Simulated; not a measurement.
C₁₀H₂₅NbO₅⁺, that is Nb(OEt)5 with one electron fewer. The state is a doublet with charge 1. Geometry PBE-D4/def2-SVP, that of the neutral singlet; atoms count from 1.

```xyz
41

Nb   -0.335   -0.210   -0.099
O    -1.640   -0.852    1.142
C    -2.187   -1.327    2.337
C    -1.143   -2.013    3.214
H    -2.668   -0.485    2.892
H    -3.005   -2.043    2.088
H    -1.608   -2.412    4.139
H    -0.667   -2.851    2.668
H    -0.344   -1.301    3.508
O     1.113    0.544   -1.145
C     2.067    1.570   -1.115
C     1.868    2.557   -2.261
H     1.981    2.097   -0.135
H     3.089    1.126   -1.169
H     2.634    3.360   -2.223
H     1.949    2.048   -3.243
H     0.867    3.030   -2.198
O     0.081    1.264    1.097
C    -0.543    1.817    2.235
C    -1.861    2.507    1.898
H    -0.712    1.029    3.006
H     0.164    2.551    2.686
H    -2.307    2.970    2.802
H    -1.702    3.303    1.143
H    -2.589    1.779    1.484
O    -1.579    0.051   -1.523
C    -1.485    0.289   -2.914
C    -1.440   -1.012   -3.704
H    -2.369    0.895   -3.217
H    -0.573    0.897   -3.121
H    -1.398   -0.807   -4.793
H    -0.544   -1.607   -3.430
H    -2.338   -1.629   -3.500
O     0.635   -1.868   -0.049
C     1.948   -2.248   -0.404
C     2.921   -2.051    0.753
H     1.923   -3.319   -0.710
H     2.279   -1.654   -1.289
H     3.940   -2.385    0.471
H     2.975   -0.980    1.038
H     2.599   -2.630    1.642
```

In the def2 sets Nb takes a core potential; there is no spin–orbit coupling. Single mean-field runs in def2-TZVP are fitted with def2-universal-jkfit.

(1) Estimate the Mulliken populations of the heavy atoms from the PBE0/def2-TZVP orbitals of the program.

(2) Where does the spin sit?

(3) And the Mayer bond orders between heavy atoms (over 0.3)?

Results:

(1) 
```csv
atom,charge (e),spin (α − β),d electrons
Nb1,1.78,-0.16,2.56
O2,-0.49,0.02,–
C3,-0.08,0.00,–
C4,-0.37,0.00,–
O10,-0.42,0.36,–
C11,-0.05,0.00,–
C12,-0.37,0.04,–
O18,-0.48,0.25,–
C19,-0.01,0.00,–
C20,-0.39,0.03,–
O26,-0.51,0.09,–
C27,-0.02,0.00,–
C28,-0.38,0.00,–
O34,-0.47,0.21,–
C35,-0.04,0.00,–
C36,-0.38,0.00,–
```
Mulliken values depend strongly on the basis.

(2) Summed by element: Nb -0.16, O 0.94, C 0.07, H 0.16, of 1 unpaired in all. Largest on single atoms: O10 0.36, O18 0.25, O34 0.21.

(3) Nb1–O2 1.06 (1.91 Å); Nb1–O10 0.79 (1.94 Å); Nb1–O18 0.81 (1.94 Å); Nb1–O26 0.96 (1.91 Å); Nb1–O34 0.88 (1.92 Å); O2–C3 0.91 (1.40 Å); C3–C4 1.01 (1.53 Å); O10–C11 0.95 (1.40 Å); C11–C12 0.99 (1.53 Å); O18–C19 0.92 (1.41 Å); C19–C20 1.00 (1.52 Å); O26–C27 0.91 (1.41 Å); C27–C28 1.02 (1.52 Å); O34–C35 0.91 (1.41 Å); C35–C36 1.02 (1.52 Å).
